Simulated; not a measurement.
Reactions of CH₇NSi, SMILES `NC[SiH3]`.

Gas-phase electronic energies from the program, PBE0-D4/def2-TZVP geometries. CBS: MP2 limit from def2 TZ/QZ plus the TZ coupled-cluster correction, frozen cores. This one scheme is used for every species. DFT in def2-TZVPP. No spin–orbit coupling; open shells (•) take unrestricted orbitals. def2 core potentials past Kr. For Ge, I, Sn outer-core shells are correlated without core-valence functions, which leaves a few kJ/mol of doubt a bond. Scalar relativity is left out up to krypton. One conformer a species, not always the lowest.

| reaction | CCSD(T)/CBS(def2) (eV) |
| --- | --- |
| `NC[SiH3]` + `C=NCO` → `C=NCO[SiH3]` + CH₃NH₂ | ? |
| `NC[SiH3]` + `C[S][Sn][OH]` → `C[S][Sn][O][SiH3]` + CH₃NH₂ | -1.28 |
| `NC[SiH3]` → CH₃NH₂ + `[SiH2]` | 2.30 |
| `NC[SiH3]` + NH₃ → `NCN` + SiH₄ | ? |
| `NC[SiH3]` + `[SH][GeH3]` → `NC[S][GeH3]` + SiH₄ | 0.21 |
| `NC[SiH3]` + `CI` → `[SiH3]CI` + CH₃NH₂ | -0.14 |
| `NC[SiH3]` + `[SiH3][O][GeH2][O][SiH3]` → `[SiH3][O][GeH2][SiH3]` + `NCO[SiH3]` | 0.89 |
| `NC[SiH3]` → `[CH2]N`• + `[SiH3]`• | 3.46 |
| `NC[SiH3]` + `C[S][AlH][F]` → `C[S][Al]([F])[SiH3]` + CH₃NH₂ | -0.25 |
| `NC[SiH3]` → `C[SiH2]N` | ? |

Q: Fill in the missing values. (An estimate is asked.)

A: Computed: `NC[SiH3]` + `C=NCO` → `C=NCO[SiH3]` + CH₃NH₂: -1.07 eV; `NC[SiH3]` + NH₃ → `NCN` + SiH₄: +0.44 eV; `NC[SiH3]` → `C[SiH2]N`: -1.50 eV.

Largest T1 diagnostic: 0.016, for `C[S][Sn][OH]`.

Wall times of runs on species here (3 to 13 atoms): PBE0-D4/def2-TZVPP single point (22 runs), 0.25 to 8 s each on 2 to 8 threads, plus one NVIDIA H100 GPU for one of the runs; PBE0-D4/def2-TZVP vibrational analysis (18 runs), 0.9 s to 2.6 min each on 2 to 8 threads. They ran on various AMD EPYC, Arm Neoverse and Intel Xeon processors (where recorded). Some hosts and some GPUs were shared, and the program was a development build.
